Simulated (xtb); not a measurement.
xtb input (GFN1-xTB):

```bash
xtb mol.xyz --gfn 1 --sp --chrg 1 --uhf 0
```
mol.xyz:
```
4

Cl    -1.70065562    -0.32158786     0.05694345
Si     0.00102501     0.63883195    -0.00618000
Cl     1.69961322    -0.32808452    -0.05065858
H      0.00337071     2.10078307    -0.02032277
```

Output:

```
-----------------------------------------------------------
     |                   =====================                   |
     |                           x T B                           |
     |                   =====================                   |
     |                         S. Grimme                         |
     |          Mulliken Center for Theoretical Chemistry        |
     |                    University of Bonn                     |
      -----------------------------------------------------------

   xtb is free software: you can redistribute it and/or modify it under
   the terms of the GNU Lesser General Public License as published by
   the Free Software Foundation, either version 3 of the License, or
   (at your option) any later version.

   xtb is distributed in the hope that it will be useful,
   but WITHOUT ANY WARRANTY; without even the implied warranty of
   MERCHANTABILITY or FITNESS FOR A PARTICULAR PURPOSE.  See the
   GNU Lesser General Public License for more details.

   Cite this work as:
   * C. Bannwarth, E. Caldeweyher, S. Ehlert, A. Hansen, P. Pracht,
     J. Seibert, S. Spicher, S. Grimme, WIREs Comput. Mol. Sci., 2020, 11,
     e01493. DOI: 10.1002/wcms.1493

   for GFN2-xTB:
   * C. Bannwarth, S. Ehlert and S. Grimme., J. Chem. Theory Comput., 2019,
     15, 1652-1671. DOI: 10.1021/acs.jctc.8b01176
   for GFN1-xTB:
   * S. Grimme, C. Bannwarth, P. Shushkov, J. Chem. Theory Comput., 2017,
     13, 1989-2009. DOI: 10.1021/acs.jctc.7b00118
   for GFN0-xTB:
   * P. Pracht, E. Caldeweyher, S. Ehlert, S. Grimme, ChemRxiv, 2019, preprint.
     DOI: 10.26434/chemrxiv.8326202.v1
   for GFN-FF:
   * S. Spicher and S. Grimme, Angew. Chem. Int. Ed., 2020, 59, 15665-15673.
     DOI: 10.1002/anie.202004239

   for ALPB and GBSA implicit solvation:
   * S. Ehlert, M. Stahn, S. Spicher, S. Grimme, J. Chem. Theory Comput.,
     2021, 17, 4250-4261. DOI: 10.1021/acs.jctc.1c00471

   for ddCOSMO and CPCM-X implicit solvation:
   * M. Stahn, S. Ehlert, S. Grimme, J. Phys. Chem. A,
     2023, XX, XXXX-XXXX. DOI: 10.1021/acs.jpca.3c04382

   for DFT-D4:
   * E. Caldeweyher, C. Bannwarth and S. Grimme, J. Chem. Phys., 2017,
     147, 034112. DOI: 10.1063/1.4993215
   * E. Caldeweyher, S. Ehlert, A. Hansen, H. Neugebauer, S. Spicher,
     C. Bannwarth and S. Grimme, J. Chem. Phys., 2019, 150, 154122.
     DOI: 10.1063/1.5090222
   * E. Caldeweyher, J.-M. Mewes, S. Ehlert and S. Grimme, Phys. Chem. Chem. Phys.
     2020, 22, 8499-8512. DOI: 10.1039/D0CP00502A

   for sTDA-xTB:
   * S. Grimme and C. Bannwarth, J. Chem. Phys., 2016, 145, 054103.
     DOI: 10.1063/1.4959605

   in the mass-spec context:
   * V. Asgeirsson, C. Bauer and S. Grimme, Chem. Sci., 2017, 8, 4879.
     DOI: 10.1039/c7sc00601b
   * J. Koopman and S. Grimme, ACS Omega 2019, 4, 12, 15120-15133.
     DOI: 10.1021/acsomega.9b02011

   for metadynamics refer to:
   * S. Grimme, J. Chem. Theory Comput., 2019, 155, 2847-2862
     DOI: 10.1021/acs.jctc.9b00143

   for SPH calculations refer to:
   * S. Spicher and S. Grimme, J. Chem. Theory Comput., 2021, 17, 1701-1714
     DOI: 10.1021/acs.jctc.0c01306

   for ONIOM refer to:
   * C. Plett, A. Katbashev, S. Ehlert, S. Grimme, M. Bursch,
     Phys. Chem. Chem. Phys., 2023, 25, 17860-17868. DOI: 10.1039/D3CP02178E

   for DIPRO refer to:
   * J. Kohn, N. Gildemeister, S. Grimme, D. Fazzi, A. Hansen,
     J. Chem. Phys., 2023, just accepted.

   for PTB refer to:
   * S. Grimme, M. Mueller, A. Hansen, J. Chem. Phys., 2023, 158, 124111.
     DOI: 10.1063/5.0137838

   with help from (in alphabetical order)
   P. Atkinson, C. Bannwarth, F. Bohle, G. Brandenburg, E. Caldeweyher
   M. Checinski, S. Dohm, S. Ehlert, S. Ehrlich, I. Gerasimov, C. Hölzer
   A. Katbashev, J. Kohn, J. Koopman, C. Lavigne, S. Lehtola, F. März, M. Müller,
   F. Musil, H. Neugebauer, J. Pisarek, C. Plett, P. Pracht, F. Pultar,
   J. Seibert, P. Shushkov, S. Spicher, M. Stahn, M. Steiner, T. Strunk,
   J. Stückrath, T. Rose, and J. Unsleber

   ID    Z sym.   atoms
    1   17 Cl     1, 3
    2   14 Si     2
    3    1 H      4

           -------------------------------------------------
          |                Calculation Setup                |
           -------------------------------------------------

           -------------------------------------------------
          |                 G F N 1 - x T B                 |
           -------------------------------------------------

        Reference                      10.1021/acs.jctc.7b00118
      * Hamiltonian:
        H0-scaling (s, p, d)           1.850000    2.250000    2.000000
        zeta-weighting                 0.000000
      * Dispersion:
        s8                             2.400000
        a1                             0.630000
        a2                             5.000000
        s9                             0.000000
      * Repulsion:
        kExp                           1.500000
        rExp                           1.000000
      * Coulomb:
        alpha                          2.000000
        third order                    atomic
        anisotropic                    false
      * Halogen bond correction:
        rad-scale                      1.300000
        damping                        0.440000

          ...................................................
          :                      SETUP                      :
          :.................................................:
          :  # basis functions                  32          :
          :  # atomic orbitals                  29          :
          :  # shells                           11          :
          :  # electrons                        18          :
          :  # halogen bonds                     0          :
          :  max. iterations                   250          :
          :  Hamiltonian                  GFN1-xTB          :
          :  restarted?                      false          :
          :  GBSA solvation                  false          :
          :  PC potential                    false          :
          :  electronic temp.          300.0000000     K    :
          :  accuracy                    1.0000000          :
          :  -> integral cutoff          0.2500000E+02      :
          :  -> integral neglect         0.1000000E-07      :
          :  -> SCF convergence          0.1000000E-05 Eh   :
          :  -> wf. convergence          0.2000000E-04 e    :
          :  Broyden damping             0.4000000          :
          :  net charge                          1          :
          :  unpaired electrons                  0          :
          ...................................................

 iter      E             dE          RMSdq      gap      omega  full diag
   1    -10.5544577 -0.105545E+02  0.755E+00    4.51       0.0  T
   2    -10.5870827 -0.326250E-01  0.419E+00    5.97       1.0  T
   3    -10.5951041 -0.802141E-02  0.238E+00    5.10       1.0  T
   4    -10.6106468 -0.155427E-01  0.302E-01    5.62       1.0  T
   5    -10.6106982 -0.514001E-04  0.114E-01    5.56       1.0  T
   6    -10.6106555  0.426703E-04  0.130E-01    5.60       1.0  T
   7    -10.6107301 -0.745247E-04  0.586E-03    5.57       8.5  T
   8    -10.6107303 -0.195245E-06  0.122E-04    5.57     410.3  T
   9    -10.6107303  0.291795E-09  0.257E-04    5.57     194.9  T
  10    -10.6107303 -0.337550E-09  0.660E-07    5.57   75804.0  T

   *** convergence criteria satisfied after 10 iterations ***

         #    Occupation            Energy/Eh            Energy/eV
      -------------------------------------------------------------
         1        2.0000           -1.1452311             -31.1633
       ...           ...                  ...                  ...
         3        2.0000           -0.8197031             -22.3053
         4        2.0000           -0.7030335             -19.1305
         5        2.0000           -0.6977445             -18.9866
         6        2.0000           -0.6874951             -18.7077
         7        2.0000           -0.6872926             -18.7022
         8        2.0000           -0.6740135             -18.3408
         9        2.0000           -0.6692438             -18.2110 (HOMO)
        10                         -0.4644476             -12.6383 (LUMO)
        11                         -0.4570150             -12.4360
        12                         -0.3546484              -9.6505
        13                         -0.3206775              -8.7261
        14                         -0.3076044              -8.3703
       ...                                ...                  ...
        29                          1.2326687              33.5426
      -------------------------------------------------------------
                  HL-Gap            0.2047962 Eh            5.5728 eV
             Fermi-level           -0.5668457 Eh          -15.4247 eV

 SCC (total)                   0 d,  0 h,  0 min,  0.008 sec
 SCC setup                      ...        0 min,  0.000 sec (  2.272%)
 Dispersion                     ...        0 min,  0.000 sec (  0.863%)
 classical contributions        ...        0 min,  0.000 sec (  0.518%)
 integral evaluation            ...        0 min,  0.002 sec ( 26.193%)
 iterations                     ...        0 min,  0.003 sec ( 35.730%)
 molecular gradient             ...        0 min,  0.003 sec ( 30.692%)
 printout                       ...        0 min,  0.000 sec (  3.419%)

         :::::::::::::::::::::::::::::::::::::::::::::::::::::
         ::                     SUMMARY                     ::
         :::::::::::::::::::::::::::::::::::::::::::::::::::::
         :: total energy             -10.560371419722 Eh    ::
         :: gradient norm              0.010232278921 Eh/a0 ::
         :: HOMO-LUMO gap              5.572788151576 eV    ::
         ::.................................................::
         :: SCC energy               -10.610730253001 Eh    ::
         :: -> electrostatic           0.097261869193 Eh    ::
         :: repulsion energy           0.051846555970 Eh    ::
         :: dispersion energy         -0.001487722691 Eh    ::
         :: halogen bond corr.         0.000000000000 Eh    ::
         :: add. restraining           0.000000000000 Eh    ::
         :: total charge               1.000000000000 e     ::
         :::::::::::::::::::::::::::::::::::::::::::::::::::::

           -------------------------------------------------
          |                Property Printout                |
           -------------------------------------------------

    * Orbital Energies and Occupations

         #    Occupation            Energy/Eh            Energy/eV
      -------------------------------------------------------------
         1        2.0000           -1.1452311             -31.1633
         2        2.0000           -1.1445250             -31.1441
         3        2.0000           -0.8197031             -22.3053
         4        2.0000           -0.7030335             -19.1305
         5        2.0000           -0.6977445             -18.9866
         6        2.0000           -0.6874951             -18.7077
         7        2.0000           -0.6872926             -18.7022
         8        2.0000           -0.6740135             -18.3408
         9        2.0000           -0.6692438             -18.2110 (HOMO)
        10                         -0.4644476             -12.6383 (LUMO)
        11                         -0.4570150             -12.4360
        12                         -0.3546484              -9.6505
        13                         -0.3206775              -8.7261
        14                         -0.3076044              -8.3703
        15                         -0.2909129              -7.9161
        16                         -0.2772918              -7.5455
Note: The following floating-point exceptions are signalling: IEEE_DENORMAL
normal termination of xtb
        17                         -0.2762069              -7.5160
        18                         -0.2727524              -7.4220
        19                         -0.2720274              -7.4022
        20                         -0.2698054              -7.3418
       ...                                ...                  ...
        29                          1.2326687              33.5426
      -------------------------------------------------------------
                  HL-Gap            0.2047962 Eh            5.5728 eV
             Fermi-level           -0.5668457 Eh          -15.4247 eV

  Mulliken/CM5 charges         n(s)   n(p)   n(d)
     1Cl    0.20021  0.25403   1.873  4.937 -0.010
     2Si    0.53808  0.34454   1.263  1.232  0.966
     3Cl    0.20021  0.25403   1.873  4.937 -0.010
     4H     0.06150  0.14740   0.938  0.000  0.000

Wiberg/Mayer (AO) data.
largest (>0.10) Wiberg bond orders for each atom

 ---------------------------------------------------------------------------
     #   Z sym  total        # sym  WBO       # sym  WBO       # sym  WBO
 ---------------------------------------------------------------------------
     1  17 Cl   1.878 --     2 Si   1.751
     2  14 Si   4.371 --     3 Cl   1.751     1 Cl   1.751     4 H    0.869
     3  17 Cl   1.878 --     2 Si   1.751
     4   1 H    0.991 --     2 Si   0.869
 ---------------------------------------------------------------------------

Topologies differ in total number of bonds
Writing topology from bond orders to xtbtopo.mol

 dipole moment from electron density (au)
     X       Y       Z
   0.0019   1.1534  -0.0112  total (Debye):    2.932

           -------------------------------------------------
          | TOTAL ENERGY              -10.560371419722 Eh   |
          | GRADIENT NORM               0.010232278921 Eh/α |
          | HOMO-LUMO GAP               5.572788151576 eV   |
           -------------------------------------------------

------------------------------------------------------------------------
------------------------------------------------------------------------
 total:
 SCF:
```
